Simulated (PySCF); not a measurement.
## Computed vibrations of [Gd(CN)2]+

[Gd(CN)2]+ (singlet in the valence; each metal's 4f electrons, 7 of them, lie in its core potential, out of spins and levels). PySCF 2.14.0, RKS PBE, Gd lcecp-1-SVP with ECP53, C def2-SVP, N def2-SVP; non-relativistic Hamiltonian with scalar-relativistic core potentials where named; density fitting; no spin-orbit coupling. Central differences of gradients.

```xyz
5

Gd    0.0034   -0.4245    0.0000
C    -0.0074    0.9296    1.8232
N    -0.0127    1.5972    2.8006
C    -0.0074    0.9296   -1.8232
N    -0.0127    1.5972   -2.8006
```

Run from Python with OMP_NUM_THREADS=2. Where DIIS fails, smearing, a level shift and second-order steps follow.
It took 41 s on 2 threads of Arm Neoverse V1 (shared host).

What are the harmonic wavenumbers and infrared intensities?

Modes are labelled in C2v; negative numbers are unstable modes, those under 60 cm⁻¹ near the noise; a finer grid moves soft modes by up to 10 cm⁻¹.
```json
{"cm⁻¹": "45", "km/mol": "6.2", "symmetry": "a1"}
{"cm⁻¹": "121", "km/mol": "6.8", "symmetry": "b1"}
{"cm⁻¹": "122", "km/mol": "0.0", "symmetry": "a2"}
{"cm⁻¹": "138", "km/mol": "2.2", "symmetry": "b2"}
{"cm⁻¹": "194", "km/mol": "1.0", "symmetry": "a1"}
{"cm⁻¹": "401", "km/mol": "97.6", "symmetry": "b2"}
{"cm⁻¹": "401", "km/mol": "30.1", "symmetry": "a1"}
{"cm⁻¹": "2148", "km/mol": "354.5", "symmetry": "b2"}
{"cm⁻¹": "2155", "km/mol": "105.3", "symmetry": "a1"}
```

Is this a minimum?

Yes, within the noise of the softest modes. Ideal gas at 298.15 K and 1 bar: S = 380.1 J/(mol K), Cp = 85.8 J/(mol K), H − H(0 K) = 20.6 kJ/mol (rigid rotor, harmonic modes, spin degeneracy alone, that of the 4f electrons in the core included; the modes under 60 cm⁻¹ make these uncertain).

An lcecp potential fixes the number of 4f electrons, so in runs with it no electron can move into or out of that shell.
